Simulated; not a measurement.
Fm XXXVI, 65 electrons, occupied as [Kr] 4d10 4f14 5s2 5p3 (the NIST ground configuration).

All-electron calculation, scalar-relativistic Kohn-Sham, r2SCAN, spin-polarised, spherical densities, finite nucleus; open shells are filled with parallel spins first (spin-orbit coupling, left out, can overturn this in heavy ions); meta-GGA in the generalised Kohn-Sham scheme; Fermi nuclear charge, rms radius 5.89 fm (estimated from 0.836 A^(1/3) + 0.57 fm). Program: a radial shooting solver on a logarithmic mesh with Libxc functionals.

Energy parts (hartree):
total: -34120.5903
kinetic: 41813.6914
electron-nucleus: -85117.1071
Hartree: 9687.8095
exchange-correlation: -504.9841

Orbitals (lengths in bohr, moments of r in powers of bohr; <r^-3> diverges for s and p1/2; r(90%) holds 90 % of the orbital's charge):
[
 {"orbital": "1s up", "occ.": "1", "eigenvalue (hartree)": "-5286.488", "<r^2>": "0.0002050", "<r>": "0.01200", "r(90%)": "0.0225", "<r^-3>": "-"},
 {"orbital": "1s down", "occ.": "1", "eigenvalue (hartree)": "-5286.414", "<r^2>": "0.0002050", "<r>": "0.01200", "r(90%)": "0.0225", "<r^-3>": "-"},
 {"orbital": "2s up", "occ.": "1", "eigenvalue (hartree)": "-1056.496", "<r^2>": "0.003024", "<r>": "0.05030", "r(90%)": "0.0789", "<r^-3>": "-"},
 {"orbital": "2s down", "occ.": "1", "eigenvalue (hartree)": "-1056.477", "<r^2>": "0.003024", "<r>": "0.05030", "r(90%)": "0.0789", "<r^-3>": "-"},
 {"orbital": "2p up", "occ.": "3", "eigenvalue (hartree)": "-857.3233", "<r^2>": "0.002843", "<r>": "0.04809", "r(90%)": "0.0789", "<r^-3>": "68410"},
 {"orbital": "2p down", "occ.": "3", "eigenvalue (hartree)": "-857.2798", "<r^2>": "0.002843", "<r>": "0.04809", "r(90%)": "0.0789", "<r^-3>": "68410"},
 {"orbital": "3s up", "occ.": "1", "eigenvalue (hartree)": "-304.2518", "<r^2>": "0.01935", "<r>": "0.1299", "r(90%)": "0.191", "<r^-3>": "-"},
 {"orbital": "3s down", "occ.": "1", "eigenvalue (hartree)": "-304.2243", "<r^2>": "0.01935", "<r>": "0.1299", "r(90%)": "0.191", "<r^-3>": "-"},
 {"orbital": "3p up", "occ.": "3", "eigenvalue (hartree)": "-249.7791", "<r^2>": "0.02151", "<r>": "0.1360", "r(90%)": "0.204", "<r^-3>": "17250"},
 {"orbital": "3p down", "occ.": "3", "eigenvalue (hartree)": "-249.7466", "<r^2>": "0.02151", "<r>": "0.1360", "r(90%)": "0.204", "<r^-3>": "17250"},
 {"orbital": "3d up", "occ.": "5", "eigenvalue (hartree)": "-208.5155", "<r^2>": "0.01805", "<r>": "0.1244", "r(90%)": "0.192", "<r^-3>": "1759"},
 {"orbital": "3d down", "occ.": "5", "eigenvalue (hartree)": "-208.4794", "<r^2>": "0.01805", "<r>": "0.1244", "r(90%)": "0.192", "<r^-3>": "1759"},
 {"orbital": "4s up", "occ.": "1", "eigenvalue (hartree)": "-109.9322", "<r^2>": "0.08659", "<r>": "0.2771", "r(90%)": "0.395", "<r^-3>": "-"},
 {"orbital": "4s down", "occ.": "1", "eigenvalue (hartree)": "-109.8647", "<r^2>": "0.08661", "<r>": "0.2772", "r(90%)": "0.395", "<r^-3>": "-"},
 {"orbital": "4p up", "occ.": "3", "eigenvalue (hartree)": "-91.95211", "<r^2>": "0.1026", "<r>": "0.3008", "r(90%)": "0.433", "<r^-3>": "4851"},
 {"orbital": "4p down", "occ.": "3", "eigenvalue (hartree)": "-91.88966", "<r^2>": "0.1025", "<r>": "0.3007", "r(90%)": "0.432", "<r^-3>": "4847"},
 {"orbital": "4d up", "occ.": "5", "eigenvalue (hartree)": "-76.00764", "<r^2>": "0.1094", "<r>": "0.3089", "r(90%)": "0.454", "<r^-3>": "463.9"},
 {"orbital": "4d down", "occ.": "5", "eigenvalue (hartree)": "-75.93491", "<r^2>": "0.1091", "<r>": "0.3086", "r(90%)": "0.453", "<r^-3>": "464.4"},
 {"orbital": "4f up", "occ.": "7", "eigenvalue (hartree)": "-60.08720", "<r^2>": "0.1002", "<r>": "0.2950", "r(90%)": "0.449", "<r^-3>": "109.0"},
 {"orbital": "4f down", "occ.": "7", "eigenvalue (hartree)": "-60.00996", "<r^2>": "0.09977", "<r>": "0.2945", "r(90%)": "0.447", "<r^-3>": "109.3"},
 {"orbital": "5s up", "occ.": "1", "eigenvalue (hartree)": "-52.45098", "<r^2>": "0.3116", "<r>": "0.5290", "r(90%)": "0.736", "<r^-3>": "-"},
 {"orbital": "5s down", "occ.": "1", "eigenvalue (hartree)": "-51.97299", "<r^2>": "0.3093", "<r>": "0.5269", "r(90%)": "0.734", "<r^-3>": "-"},
 {"orbital": "5p up", "occ.": "3", "eigenvalue (hartree)": "-45.80181", "<r^2>": "0.3703", "<r>": "0.5759", "r(90%)": "0.804", "<r^-3>": "1606"},
 {"orbital": "5p down", "occ.": "0", "eigenvalue (hartree)": "-45.29406", "<r^2>": "0.3699", "<r>": "0.5754", "r(90%)": "0.804", "<r^-3>": "1616"}
]

The highest occupied level is 5p up at -1246.3 eV. For comparison, the ionisation energy in NIST's Atomic Spectra Database is 1230 eV (theoretical). In exact Kohn-Sham theory the highest level is minus the ionisation energy, but local and semilocal functionals leave it too shallow, through self-interaction and a potential that decays too fast; potentials with the right tail come closer. The density falls to 0.001 e/bohr^3 at r = 1.27 bohr. The electron density at the nucleus is 1.368e+07 e/bohr^3 (large components only).

Time and hardware: the run behind this took 0.25 s of wall time on one thread (processor not recorded).
